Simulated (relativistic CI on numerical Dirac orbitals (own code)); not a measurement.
**One change at a time: Ra80+**

Base calculation: Dirac-Coulomb-Breit CI, KLI orbitals optimised for each configuration, model QED, unscaled Slater integrals.

CI space (outside the closed core 1s2): 2s2 2p4, 2s 2p5, 2p6, 2s2 2p3 3s, 2p5 3s, 2s2 2p3 3p, 2p5 3p, 2s2 2p3 3d, 2p5 3d, 2s 2p4 3s, 2s 2p4 3p, 2s 2p4 3d, 2s2 2p3 4s, 2s2 2p3 4p, 2s2 2p3 4d, 2s2 2p3 4f. Levels of other configurations are missing.

The lowest level and the first level of each name with at least 55 % of one term (blank where a level has no safe partner in the second run):

```
           Level  Base (eV)  Shift (eV)
    2s2 2p4 3P_2        0.0         0.0
    2s2 2p4 1S_0       79.8         0.0
    2s2 2p4 3P_1     3175.6         0.0
    2s2 2p4 1D_2     3193.5         0.0
    2s 2p5 3P°_2     3717.4         0.0
    2s 2p5 1P°_1     3827.2         0.0
    2s2 2p4 3P_0     6412.3         0.0
    2s 2p5 3P°_0     6911.4         0.0
    2s 2p5 3P°_1     6954.0         0.0
        2p6 1S_0     7592.4         0.0
 2s2 2p3 3p 3P_0    13352.2        +1.3
2s2 2p3 3d 3P°_0    13449.7        +1.1
2s2 2p3 3s 3S°_1    15378.5        +1.3
2s2 2p3 3s 3D°_3    15386.5        +1.3
2s2 2p3 3s 1D°_2    15398.6        +1.3
2s2 2p3 3s 3P°_0    15460.3        +1.3
2s2 2p3 3s 3P°_1    15463.8        +1.3
 2s2 2p3 3p 3D_1    15614.7        +1.3
  2s 2p4 3s 5P_3    15830.9        +1.3
  2s 2p4 3s 3P_2    15871.5        +1.3
  2s 2p4 3s 3S_1    15974.2        +1.3
  2s 2p4 3s 1S_0    16025.0        +1.3
```

At this charge energies of transitions that change n are usually good to better than 1 %, and those within a shell (Δn = 0) to a few per cent.

Question: One thing was changed in a second run, which moved the levels as shown. Which?
A. configuration mixing switched off
B. P86 correlation estimate
C. non-relativistic limit
D. Breit term removed
E. QED terms removed

Answer: B. P86 correlation estimate. A correlation estimate moves all levels of a configuration together before mixing; mixed levels move by a weighted share.

LS names give the leading component of a level, which can be under half, so a name can repeat, a term be missing and a line seem to break the LS rules.

Of two timed runs behind this, the shorter took 0.96 s of wall time and the longer 1 s, on one thread (processor not recorded).
